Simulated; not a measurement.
# Redistribution: CHBr2Cl + CH2BrF → CHBrClF + CH2Br2

Species: CHBr2Cl (chlorodibromomethane) `ClC(Br)Br`, singlet; CH2BrF (bromofluoromethane) `FCBr`, singlet; CHBrClF (bromochlorofluoromethane) `FC(Cl)Br`, singlet; CH2Br2 (dibromomethane) `BrCBr`, singlet. The partners trade Br for F; both sit on C, so the bond types are kept.

Shapes, held fixed at every level: PBE0-D4/def2-TZVP. Programs: an electronic-structure code. The zero-point and thermal change to 298 K, harmonic and unscaled (PBE0-D4/def2-TZVP), is -0.4 kJ/mol.

**The experiment to reproduce.** Tabulated heats of formation (Active Thermochemical Tables): CHBr2Cl -3.0; CH2BrF -212.4; CHBrClF -231.8; CH2Br2 +3.1 kJ/mol, which give ΔH(298 K) = -13.3 kJ/mol.

| level | kind | ΔH (kJ/mol) | computed − measured | core time (all species) |
| --- | --- | --- | --- | --- |
| HF/def2-TZVPP | Hartree–Fock | -21.5 | -8.2 | – |
| PBE-D4/def2-TZVPP | GGA | -17.4 | -4.1 | 18 s |
| PBE0-D4/def2-TZVPP | global hybrid | -18.3 | -5.0 | 23 s |
| r2SCAN0-D4/def2-TZVPP | global hybrid | -20.1 | -6.8 | 43 s |
| B2PLYP/def2-TZVPP | double hybrid | -17.6 | -4.3 | 39 s |
| MP2/def2-TZVPP | perturbation theory | -14.5 | -1.2 | – |
| CCSD(T)/def2-SVP | coupled cluster or CI | -19.4 | -6.1 | 24 s |
| CCSD(T)/def2-TZVPP | coupled cluster or CI | -17.3 | -4.0 | 4.2 min |

Nearest: MP2/def2-TZVPP (-1.2); farthest: HF/def2-TZVPP (-8.2). 8 of 8 levels lie within 10 kJ/mol. Relativity is left out for Br unless named. Correlated rows may include outer-core shells of Br, which these sets cover unevenly. Core time is wall time times threads, on shared x86 and Arm servers, and rough.

Cost: 28 timed runs behind this (inputs of 5 atoms) took 0.7 to 66 s of wall time each (median 2.9 s), on 2 to 4 threads of Arm Neoverse V1 (where recorded). Among them: PBE-D4/def2-TZVPP single point (4 runs), 0.8 to 1.9 s each; PBE0-D4/def2-TZVP vibrational analysis (4 runs), 14 to 66 s each. The times give a sense of scale, and aren't a controlled comparison. Some hosts were shared, and the program was a development build.
